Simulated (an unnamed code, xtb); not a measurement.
One start relaxed at several levels (xtb for GFN2-xTB, else the unnamed code in def2-TZVP; the unnamed code runs restricted): C2H11NSi2 (intended: SMILES C[SiH2][SiH2]CN), torsions set: C1-Si2-Si3-C4 = 180 deg, Si2-Si3-C4-N5 = -60 deg, H6-C1-Si2-Si3 = 60 deg.

```xyz
16

C      0.7851    -1.0138     2.5802
Si     1.0280    -0.2247     0.9069
Si    -0.8440    -0.4437    -0.2916
C     -0.6221     0.3419    -1.9758
N     -0.3182     1.7602    -1.8311
H      0.5509    -2.0902     2.4501
H      1.7136    -0.9063     3.1776
H     -0.0536    -0.5132     3.1062
H      2.1378    -0.8886     0.2073
H      1.3349     1.2031     1.0759
H     -1.1623    -1.8703    -0.4505
H     -1.9449     0.2268     0.4152
H      0.2199    -0.1689    -2.4893
H     -1.5488     0.2032    -2.5745
H     -0.0868     2.1327    -2.7803
H     -1.1896     2.2520    -1.5264
```
Charge 0, spin multiplicity 1.

Bonds are judged by distance (1.2 times the sum of covalent radii, 1.32 for bridging hydrogen, 1.5 where pieces are held stiffly; atoms across a flat four-ring of two O, N, S or halogen bridges, and doubly bridged s-block atoms, are not joined).

```csv
level,first stationary point,lowering from it (kcal/mol),final structure,point group,C–N bonds (Å),C–Si bonds (Å),Si–Si bonds (Å),lowest mode (cm⁻¹),"rough cost (core-s, shared machine)"
GFN2-xTB,very flat minimum (lowest mode 14 cm⁻¹; its symmetry is not resolved),0.0,same bonds,C1,1.459,1.904 to 1.909,2.313,14,-
PBE,minimum,0.0,same bonds,C1,1.471,1.892 to 1.905,2.354,34,700
PBE0,minimum,0.0,same bonds,C1,1.458,1.880 to 1.892,2.345,35,1000
```

PBE: Another start of this set ends 0.33 kcal/mol lower at this level (same bonds; that end against this one: another conformation, C–Si–Si–C torsions 41° against 168°; C1).
PBE0: Another start of this set ends 0.35 kcal/mol lower at this level (same bonds; that end against this one: another conformation, C–Si–Si–C torsions 41° against 168°; C1).
